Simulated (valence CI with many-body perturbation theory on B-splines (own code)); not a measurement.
## Hyperfine factors and g values of Mt XXIX

Calculated by configuration interaction combined with many-body perturbation theory (CI+MBPT): three valence electrons over a frozen Dirac-Fock core [Xe] 4f14 5d10, radial functions for each j: 7 s, 7 p, 7 d, 7 f, 4 g, 2 h, with the one-electron correlation potential Σ1 (screened to all orders), the two-electron term Σ2, the three-electron term Σ3, Breit, model QED; selected single and double excitations, second order for the rest, scaled by the run's own slope (own B-spline code, finite nucleus).

The last digits are not significant, and no measured levels were compared; by estimate large intervals hold to a few tenths of a per cent, small ones and those within an open d or f shell to about a per cent. Excitations out of the core, of the other parity, are not computed and may begin above about 150 eV (a cautious bound); beyond it only levels of the ground parity were kept, without lifetimes. The start configuration was taken from a lighter ion of the sequence.

A/g_I is the dipole constant over the nuclear g factor μ/I (μ in nuclear magnetons, uniformly magnetised nucleus), B/Q the quadrupole constant per barn. Both hold the static response of the core; the bare values leave it out. Large factors of s and p1/2 electrons are usually good to 5 to 10 %; those of open d and f shells near neutrality can be off by tens of per cent, and small factors of p3/2, d and f electrons come from cancelling terms and can be off by a factor of two or in sign, in half-filled shells by more. B is blank for J = 1/2, where it vanishes, and for nearly pure S terms. Energies count from the lowest level.

Levels are named by their leading jj configuration (3d3/2^4 stands for four electrons in 3d with j = 3/2), which in mixed levels can hold well under half, so a name can repeat and another be missing. Letters in brackets count levels of one name in rising energy.

| Level | E (cm⁻¹) | g | A/g_I (MHz) | A/g_I bare | B/Q (MHz/b) | B/Q bare |
| --- | --- | --- | --- | --- | --- | --- |
| (5f5/2^3) J=9/2 | 0.0 | 0.805 | 5650 | 5040 | 865 | 718 |
| (5f5/2^3) J=3/2 | 24803 | 0.786 | 5700 | 4920 | -456 | -389 |
| (5f5/2^3) J=5/2 | 40428 | 0.791 | 5840 | 5050 | 759 | 602 |
| (5f5/2^2 6s) J=7/2 | 47968 | 0.701 | -172000 | -163000 | 5720 | 4450 |
| (5f5/2^2 5f7/2) J=11/2 [a] | 49546 | 0.978 | 3470 | 3850 | 2270 | 1570 |
| (5f5/2^2 6s) J=9/2 | 57023 | 0.983 | 170000 | 162000 | 5890 | 4580 |
| (5f5/2^2 6s) J=3/2 | 63548 | 0.508 | -312000 | -297000 | -2370 | -1800 |
| (5f5/2^2 5f7/2) J=9/2 [a] | 63843 | 1.002 | 3200 | 3920 | -2130 | -1650 |
| (5f5/2^2 6s) J=5/2 | 70385 | 1.055 | 303000 | 288000 | -3480 | -2670 |
| (5f5/2^2 5f7/2) J=13/2 | 71831 | 1.019 | 2970 | 3770 | 6580 | 4670 |
| (5f5/2^2 5f7/2) J=5/2 [a] | 72045 | 0.988 | 3320 | 3650 | -4300 | -3250 |
| (5f5/2^2 5f7/2) J=3/2 [a] | 72500 | 1.305 | -675 | 1860 | -2140 | -1750 |
| (5f5/2^2 5f7/2) J=7/2 [a] | 74357 | 0.997 | 3270 | 3910 | -4850 | -3630 |
| (5f5/2^2 5f7/2) J=7/2 [b] | 84200 | 1.068 | 2320 | 3110 | 2460 | 1640 |
| (5f5/2^2 5f7/2) J=15/2 | 84880 | 1.039 | 2700 | 3720 | 11400 | 8100 |
| (5f5/2^2 5f7/2) J=5/2 [b] | 92683 | 1.103 | 1950 | 3280 | 4470 | 3380 |
| (5f5/2^2 5f7/2) J=1/2 | 92911 | 0.249 | 12800 | 10500 |  |  |
| (5f5/2^2 5f7/2) J=3/2 [b] | 93118 | 1.059 | 2540 | 3720 | 1430 | 1200 |
| (5f5/2^2 5f7/2) J=11/2 [b] | 94559 | 1.049 | 2550 | 3450 | 4540 | 3000 |
| (5f5/2^2 5f7/2) J=9/2 [b] | 101540 | 1.098 | 1960 | 3140 | 4610 | 3140 |
| (5f5/2 5f7/2 6s) J=11/2 [a] | 105830 | 1.124 | 136000 | 130000 | 7530 | 5450 |
| (5f5/2^2 6s) J=1/2 | 108030 | 2.293 | 1510000 | 1440000 |  |  |
| (5f5/2 5f7/2 6s) J=9/2 [a] | 108890 | 1.049 | -17000 | -15300 | 4760 | 3330 |
| (5f5/2 5f7/2 6s) J=7/2 [a] | 111150 | 1.172 | 106000 | 102000 | -770 | -821 |
| (5f5/2 5f7/2^2) J=13/2 [a] | 111660 | 1.035 | 2760 | 3280 | 5520 | 3990 |
| (5f5/2 5f7/2 6s) J=9/2 [b] | 118970 | 1.068 | 66400 | 63900 | 3540 | 2600 |
| (5f5/2 5f7/2 6s) J=5/2 [a] | 120080 | 1.017 | -145000 | -137000 | -1290 | -1160 |
| (5f5/2 6s^2) J=5/2 | 122290 | 0.868 | 3900 | 4410 | 6940 | 5490 |
| (5f5/2 5f7/2 6s) J=7/2 [b] | 123640 | 0.989 | -56200 | -52700 | -37.4 | -80.2 |
| (5f5/2 5f7/2^2) J=9/2 [a] | 123960 | 1.074 | 2280 | 3350 | -3240 | -2310 |
| (5f5/2 5f7/2^2) J=7/2 [a] | 126700 | 1.087 | 2070 | 2880 | -3090 | -2300 |
| (5f5/2 5f7/2^2) J=15/2 | 127340 | 1.077 | 2210 | 3170 | 9110 | 6440 |
| (5f5/2 5f7/2^2) J=11/2 [a] | 128920 | 1.087 | 2060 | 2910 | 1350 | 775 |
| (5f5/2 5f7/2^2) J=3/2 [a] | 131190 | 1.267 | -215 | 1340 | -882 | -546 |
| (5f5/2 5f7/2 6s) J=13/2 | 132570 | 1.160 | 125000 | 120000 | 12500 | 9070 |
| (5f5/2^2 5f7/2) J=7/2 [c] | 135600 | 1.264 | -89.5 | 2290 | 8040 | 5700 |
| (5f5/2 5f7/2 6s) J=3/2 [a] | 137740 | 1.364 | 13900 | 14700 | 2990 | 2080 |
| (5f5/2 5f7/2 6s) J=5/2 [b] | 137780 | 1.272 | 261000 | 249000 | -3850 | -2990 |
| (5f5/2 5f7/2^2) J=5/2 [a] | 139360 | 1.180 | 1.00e+03 | 2490 | -4920 | -3660 |
| (5f5/2 5f7/2^2) J=9/2 [b] | 141090 | 1.076 | 2220 | 2850 | 3690 | 2660 |

Cost: the calculation behind this took 81 s (wall time) on one thread of Intel Xeon at 2.3 GHz. The host was shared with other jobs, which can slow a run.
